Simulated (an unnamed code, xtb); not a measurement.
Two structures of C2H5BeBr

Structure a is a singlet given by its coordinates and structure b is `[BeH][CH2]CBr`, a singlet. Both are isolated molecules in the gas phase, relaxed with B3LYP-D3(BJ)/def2-SVP; the shapes shown needn't be the lowest conformers.

a (Å):

```yaml
atoms:
  - { symbol: C, position_ang: [-0.5648, 0.0841, 0.5223] }
  - { symbol: C, position_ang: [-1.2198, 0.4985, -0.7752] }
  - { symbol: Be, position_ang: [-1.1601, -1.0726, 1.5946] }
  - { symbol: Br, position_ang: [0.8327, -1.4308, 0.1749] }
  - { symbol: H, position_ang: [-1.7629, -1.8717, 2.4672] }
  - { symbol: H, position_ang: [0.0709, 0.8837, 0.9301] }
  - { symbol: H, position_ang: [-1.7756, -0.3246, -1.2491] }
  - { symbol: H, position_ang: [-1.9468, 1.2960, -0.5365] }
  - { symbol: H, position_ang: [-0.5078, 0.9061, -1.5111] }
```

Close contacts (Å): C1–C2 1.51, C1–Be3 1.69, C1–Br4 2.09, Be3–Br4 2.47, C1–H6 1.10, C2–H7 1.10, C2–H8 1.11, C2–H9 1.10, Be3–H5 1.33.

b (Å):

```xyz
9

C     0.6438    0.3650    1.6855
C    -0.5747    0.2014    0.8021
Be    1.7871   -0.8790    1.6104
Br   -1.8691    1.7116    0.9578
H     2.6945   -1.8479    1.5635
H     1.1566    1.3157    1.4397
H     0.3261    0.4724    2.7414
H    -0.3307    0.1726   -0.2675
H    -1.1723   -0.6846    1.0519
```

Quicker runs give these differences E(b) − E(a): GFN2-xTB +19.0 kcal/mol; HF/STO-3G +14.4 kcal/mol (at GFN2-xTB geometries); r2SCAN-D4/def2-SVP +1.4 kcal/mol (at GFN2-xTB geometries).

Problem. Estimate E(b) − E(a) at the level CCSD(T)/def2-TZVP.

Solution. Calculated at CCSD(T)/def2-TZVP: E(b) − E(a) = +2.4 kcal/mol, so structure a lies lower.

The same difference at several levels:

| level | geometry | E(b) − E(a) (kcal/mol) | departure from the last row (kcal/mol) | job, with rough time for the two |
| --- | --- | --- | --- | --- |
| GFN2-xTB | GFN2-xTB | +19.0 | +16.6 | optimisation |
| HF/STO-3G | GFN2-xTB | +14.4 | +12.0 | single point, 0.29 s |
| r2SCAN-D4/def2-SVP | GFN2-xTB | +1.4 | −1.0 | single point, 2.9 s |
| B3LYP-D3(BJ)/def2-SVP | B3LYP-D3(BJ)/def2-SVP | +3.6 | +1.2 | optimisation, 31 s |
| HF/def2-TZVP | B3LYP-D3(BJ)/def2-SVP | +1.9 | −0.5 | part of the CCSD(T) run |
| MP2/def2-TZVP | B3LYP-D3(BJ)/def2-SVP | +1.7 | −0.7 | part of the CCSD(T) run |
| CCSD(T)/def2-TZVP | B3LYP-D3(BJ)/def2-SVP | +2.4 |  | single point, 87 s |

None of the levels shown reverses the order. The largest departure from CCSD(T)/def2-TZVP is that of GFN2-xTB, 16.6 kcal/mol.

With harmonic frequencies from B3LYP-D3(BJ)/def2-SVP (ideal gas, rigid rotor, one conformer each, 298.15 K, 1 atm): on the last row, ΔE + ΔZPE = +2.6, ΔH = +2.5, ΔG = +2.6 kcal/mol.

The correlated steps freeze 11 core orbitals; the filled d shell of Br is correlated; the last core shell of Be is correlated, in a basis made for valence electrons. Mirror images aren't counted in ΔG. Codes used: unnamed code, xtb 6.7.1; the last row on 2 threads of Arm Neoverse V2 on a shared host.
